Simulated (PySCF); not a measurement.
Ligand exchange on a metal centre used in film growth or etching (Ti Cl-NH2). All species are isolated molecules in the gas phase. One relaxed conformer stands for each flexible species; it need not be the lowest.

The charge on the central atom (Mulliken) from two functionals at the same geometries (r2SCAN-D4/def2-SVP), both in PySCF: PBE-D3(BJ)/def2-TZVP and B3LYP-D3(BJ)/def2-TZVP. B3LYP has the VWN-RPA correlation part, as in Gaussian. 

```csv
species,B3LYP-D3(BJ)/def2-TZVP (e)
0 of 4 Cl replaced by NH2 ([Ti(Cl)4]),1.08
1 of 4 Cl replaced by NH2 ([Ti(Cl)3(NH2)]),1.18
2 of 4 Cl replaced by NH2 ([Ti(Cl)2(NH2)2]),1.28
3 of 4 Cl replaced by NH2,1.42
4 of 4 Cl replaced by NH2,1.62
```

Q: What does PBE-D3(BJ)/def2-TZVP give for each?

A: 
- 0 of 4 Cl replaced by NH2 ([Ti(Cl)4]): 0.96
- 1 of 4 Cl replaced by NH2 ([Ti(Cl)3(NH2)]): 1.05
- 2 of 4 Cl replaced by NH2 ([Ti(Cl)2(NH2)2]): 1.14
- 3 of 4 Cl replaced by NH2: 1.27
- 4 of 4 Cl replaced by NH2: 1.46
Over these rows, drawn at random from the members with no instability flagged (it was tested for open shells, ions and some series alone), PBE minus B3LYP-D3(BJ): mean -0.14 e, from -0.16 e to -0.12 e.
